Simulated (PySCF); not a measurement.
The aim was a calculation of C₄H₉O (SMILES CCCC[O]), doublet, geometry from GFN2-xTB with MP2/STO-3G in PySCF.

Input for PySCF:
```python
from pyscf import gto, scf, mp

mol = gto.Mole()
mol.atom = '''
    C     2.344493   -0.098136   -0.000733
    C     0.889376   -0.487780   -0.217044
    C    -0.045439    0.718397   -0.092046
    C    -1.503545    0.274167   -0.253169
    O    -2.008586   -0.487512    0.684477
    H     2.657768    0.640522   -0.735936
    H     2.484026    0.324898    0.991355
    H     2.986962   -0.970203   -0.096705
    H     0.584432   -1.230517    0.522492
    H     0.774275   -0.934764   -1.207846
    H     0.081863    1.166146    0.894993
    H     0.198527    1.464322   -0.851034
    H    -2.147133    1.186995   -0.351872
    H    -1.661335   -0.187190   -1.263307
'''
mol.basis = 'sto-3g'
mol.charge = 0
mol.spin = 1
mol.verbose = 4
mol.build()

mf = scf.UHF(mol)
mf.kernel()

pt = mp.MP2(mf, frozen=10)
pt.kernel()
print('E(MP2) = %.10f' % pt.e_tot)
mf.analyze()
```

Output, abridged:

```
PySCF version 2.14.0

[INPUT] verbose = 4
[INPUT] num. atoms = 14
[INPUT] num. electrons = 41
[INPUT] charge = 0
[INPUT] spin (= nelec alpha-beta = 2S) = 1
[INPUT] symmetry False subgroup None
[INPUT] Mole.unit = angstrom
[INPUT] Symbol           X                Y                Z      unit          X                Y                Z       unit  Magmom
[...]
nuclear repulsion = 179.542287762313
number of shells = 24
number of NR pGTOs = 102
number of NR cGTOs = 34
basis = sto-3g
ecp = {}

******** <class 'pyscf.scf.uhf.UHF'> ********
method = UHF
initial guess = minao
damping factor = 0
level_shift factor = 0
DIIS = <class 'pyscf.scf.diis.CDIIS'>
diis_start_cycle = 1
diis_space = 8
diis_damp = 0
SCF conv_tol = 1e-09
SCF conv_tol_grad = None
SCF max_cycles = 50
direct_scf = True
direct_scf_tol = 1e-13
number electrons alpha = 21  beta = 20
Set gradient conv threshold to 3.16228e-05
init E= -229.323135581889

cycle= 1 E= -228.383835224135  delta_E= 0.939  |g|= 0.471  |ddm|= 3.06
cycle= 2 E= -228.618488788324  delta_E= -0.235  |g|= 0.27  |ddm|= 0.946
cycle= 3 E= -228.669611156556  delta_E= -0.0511  |g|= 0.0895  |ddm|= 0.348
cycle= 4 E= -228.682605978515  delta_E= -0.013  |g|= 0.0193  |ddm|= 0.221
cycle= 5 E= -228.683225208863  delta_E= -0.000619  |g|= 0.00693  |ddm|= 0.0376
cycle= 6 E= -228.683310138778  delta_E= -8.49e-05  |g|= 0.00361  |ddm|= 0.0151
cycle= 7 E= -228.683345549666  delta_E= -3.54e-05  |g|= 0.00231  |ddm|= 0.0113
cycle= 8 E= -228.68337010945  delta_E= -2.46e-05  |g|= 0.00203  |ddm|= 0.00935
cycle= 9 E= -228.683388338615  delta_E= -1.82e-05  |g|= 0.002  |ddm|= 0.00683
cycle= 10 E= -228.683427751038  delta_E= -3.94e-05  |g|= 0.00196  |ddm|= 0.015
cycle= 11 E= -228.683514471113  delta_E= -8.67e-05  |g|= 0.00189  |ddm|= 0.0339
cycle= 12 E= -228.683826186759  delta_E= -0.000312  |g|= 0.00172  |ddm|= 0.138
cycle= 13 E= -228.68393225637  delta_E= -0.000106  |g|= 0.00159  |ddm|= 0.056
cycle= 14 E= -228.684235525321  delta_E= -0.000303  |g|= 0.00286  |ddm|= 0.254
cycle= 15 E= -228.684224339901  delta_E= 1.12e-05  |g|= 0.00476  |ddm|= 0.0169
cycle= 16 E= -228.684265038558  delta_E= -4.07e-05  |g|= 0.00419  |ddm|= 0.106
cycle= 17 E= -228.684268073058  delta_E= -3.03e-06  |g|= 0.00393  |ddm|= 0.00135
cycle= 18 E= -228.684273025789  delta_E= -4.95e-06  |g|= 0.00346  |ddm|= 0.00214
cycle= 19 E= -228.684277944206  delta_E= -4.92e-06  |g|= 0.00289  |ddm|= 0.00428
cycle= 20 E= -228.684287524109  delta_E= -9.58e-06  |g|= 0.00131  |ddm|= 0.00435
[...]
converged SCF energy = -228.684290877402  <S^2> = 0.75587217  2S+1 = 2.0058636
E(UMP2) = -228.809095965751  E_corr = -0.124805088348753
E(SCS-UMP2) = -228.822851081391  E_corr = -0.138560203988321
E(MP2) = -228.8090959658
Total Energy =                        -228.684290877402304
[...]
spin_pop of  2 C 1s       -0.00000
spin_pop of  2 C 2s        0.00078
spin_pop of  2 C 2px       0.00287
spin_pop of  2 C 2py       0.00143
spin_pop of  2 C 2pz       0.00120
spin_pop of  3 C 1s        0.00000
spin_pop of  3 C 2s       -0.01954
spin_pop of  3 C 2px      -0.01880
spin_pop of  3 C 2py      -0.04780
spin_pop of  3 C 2pz      -0.03771
spin_pop of  4 O 1s       -0.00001
spin_pop of  4 O 2s        0.01668
spin_pop of  4 O 2px       0.15385
spin_pop of  4 O 2py       0.63331
spin_pop of  4 O 2pz       0.19149
spin_pop of  5 H 1s        0.00003
spin_pop of  6 H 1s        0.00000
spin_pop of  7 H 1s       -0.00001
spin_pop of  8 H 1s       -0.00007
spin_pop of  9 H 1s        0.00009
spin_pop of  10 H 1s       -0.00122
spin_pop of  11 H 1s       -0.00168
spin_pop of  12 H 1s        0.07382
spin_pop of  13 H 1s        0.05237
 ** Mulliken Spin Density (per atom)  **
spin density of  0 C =     -0.00004
spin density of  1 C =     -0.00106
spin density of  2 C =      0.00628
spin density of  3 C =     -0.12385
spin density of  4 O =      0.99533
spin density of  5 H =      0.00003
spin density of  6 H =      0.00000
spin density of  7 H =     -0.00001
spin density of  8 H =     -0.00007
spin density of  9 H =      0.00009
spin density of  10 H =     -0.00122
spin density of  11 H =     -0.00168
spin density of  12 H =      0.07382
spin density of  13 H =      0.05237
 ** Mulliken pop alpha/beta on meta-lowdin orthogonal AOs **
 ** Mulliken pop       alpha | beta **
[...]
In total            21.00000 | 20.00000
 ** Mulliken atomic charges   ( Nelec_alpha | Nelec_beta ) **
charge of  0C =     -0.10133  (     3.05065      3.05068 )
charge of  1C =     -0.04167  (     3.02030      3.02136 )
charge of  2C =     -0.06198  (     3.03413      3.02785 )
charge of  3C =      0.02389  (     2.92613      3.04998 )
charge of  4O =     -0.09335  (     4.54434      3.54901 )
charge of  5H =      0.03090  (     0.48457      0.48454 )
charge of  6H =      0.03196  (     0.48402      0.48402 )
charge of  7H =      0.03258  (     0.48371      0.48371 )
charge of  8H =      0.02881  (     0.48556      0.48563 )
charge of  9H =      0.02410  (     0.48799      0.48791 )
charge of  10H =      0.02939  (     0.48469      0.48591 )
charge of  11H =      0.02888  (     0.48472      0.48640 )
charge of  12H =      0.03806  (     0.51788      0.44406 )
charge of  13H =      0.02976  (     0.51131      0.45894 )
Dipole moment(X, Y, Z, Debye):  0.44432,  0.75093, -0.89437
```

Question: What went wrong, and how is it mended?

Answer: frozen counts orbitals, but it was given the number of core electrons (10), so valence orbitals were frozen along with the 1s orbitals of C and O. The run ends without an error, but with the wrong result: -228.80910 Eh against -228.90440 Eh for the correct input (59.80 kcal/mol). Signs: MP2 correlation energy -0.1248 Eh in place of -0.2201 Eh. Mend: give the number of core orbitals, or none as in the mended run.
```diff
-pt = mp.MP2(mf, frozen=10)
+pt = mp.MP2(mf)
 pt.kernel()
```
